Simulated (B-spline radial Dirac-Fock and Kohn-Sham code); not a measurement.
# Total and shell-resolved photoionisation of Cf²⁺

System: californium as Cf²⁺, [Rn] 5f10.

The run's input, task.json:

```json
{"items": [{
  "Z": 98,
  "q": 2,
  "cfg": [[1, 0, 2], [2, 0, 2], [2, 1, 6], [3, 0, 2], [3, 1, 6], [3, 2, 10], [4, 0, 2], [4, 1, 6], [4, 2, 10], [4, 3, 14], [5, 0, 2], [5, 1, 6], [5, 2, 10], [5, 3, 10], [6, 0, 2], [6, 1, 6]],
  "A": 251,
  "rrms": 5.8435,
  "do": ["binding", "quiet", "photo"],
  "hv": [31.2, 46.1, 48.1, 60.4, 112.0, 151.0, 163.0, 171.0, 254.0, 283.0, 305.0, 316.0, 484.0, 588.0, 3250.0, 3400.0, 7180.0, 9410.0, 17500.0, 21400.0, 25700.0, 26900.0, 32400.0, 103000.0]
}]}
```

Launch: `python xray_run.py task.json out`

The computed values come from a B-spline atomic structure program: independent-particle photoionisation in a Dirac-Hartree-Slater potential with a Latter tail, all multipoles, thresholds from Dirac-Fock ΔSCF.

Computed thresholds (eV): K 134954.9, L1 26039.0, L2 25127.3, L3 19925.1, M1 6787.8, M2 6373.7, M3 5145.5, M4 4505.5, M5 4268.7, N1 1840.3, N2 1649.4, N3 1316.3, N4 1015.4, N5 955.6, N6 557.6, N7 541.8, O1 441.1, O2 361.8, O3 278.8, O4 160.6, O5 148.1, O6 22.79, O7 21.06, P1 78.99, P2 53.61, P3 39.96.

```
photon energy (eV)  total (b)  K (%)  L (%)  M (%)  N (%)  O (%)  P (%)
              31.2  8.238e+06      –      –      –      –  100.0      –
              46.1  1.705e+07      –      –      –      –   83.5   16.5
              48.1  1.742e+07      –      –      –      –   86.1   13.9
              60.4  2.182e+07      –      –      –      –   84.5   15.5
               112  1.096e+07      –      –      –      –   94.1    5.9
               151  5.415e+06      –      –      –      –   94.2    5.8
               163  5.224e+06      –      –      –      –   94.9    5.1
               171  4.266e+06      –      –      –      –   94.3    5.7
               254     619600      –      –      –      –   81.0   19.0
               283     846200      –      –      –      –   88.3   11.7
               305     800600      –      –      –      –   88.9   11.1
               316     791600      –      –      –      –   89.3   10.7
               484     860100      –      –      –      –   94.5    5.5
               588  1.181e+06      –      –      –   35.5   61.4    3.1
              3250     330600      –      –      –   84.2   14.9    0.9
              3400     298200      –      –      –   84.0   15.0    0.9
              7180     199300      –      –   74.7   20.6    4.4    0.4
              9410     101900      –      –   74.6   20.4    4.5    0.4
             17500      21050      –      –   74.3   20.3    4.8    0.6
             21400      28920      –   56.7   32.2    8.8    2.1    0.3
             25700      25200      –   69.1   22.9    6.2    1.5    0.2
             26900      25900      –   73.3   19.8    5.4    1.3    0.2
             32400      16220      –   73.8   19.4    5.3    1.3    0.2
            103000      781.6      –   74.9   18.5    5.1    1.3    0.2
```

Run: 5.2 s of CPU time on 1 thread of Neoverse-V2 (shared host), peak memory 0.47 GiB.
